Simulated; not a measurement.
A geometry relaxed with PBE0-D4/def2-SVP, charge 0, multiplicity 3:

```xyz
8

N      1.6614     0.2849    -0.1374
C      0.4579    -0.2603    -0.4755
Si    -1.2580    -0.1640     0.1727
H      2.3712    -0.3662     0.1958
H      2.0595     0.9428    -0.8064
H     -1.3562    -0.6367     1.5955
H     -2.1307    -1.0349    -0.6688
H     -1.8050     1.2344     0.1242
```

Problem. Write the SMILES and the bond lengths and angles.

Solution. `N[C][SiH3]`
Bonds (Å): N1–C2 1.364, N1–H4 1.019, N1–H5 1.019, C2–Si3 1.837, Si3–H6 1.502, Si3–H7 1.493, Si3–H8 1.502. Bond angles (°): C2–N1–H4 116.1, C2–N1–H5 116.1, H4–N1–H5 110.8, N1–C2–Si3 135.7, C2–Si3–H6 112.3, C2–Si3–H7 108.5, C2–Si3–H8 112.2, H6–Si3–H7 108.2, H6–Si3–H8 107.4, H7–Si3–H8 108.2.
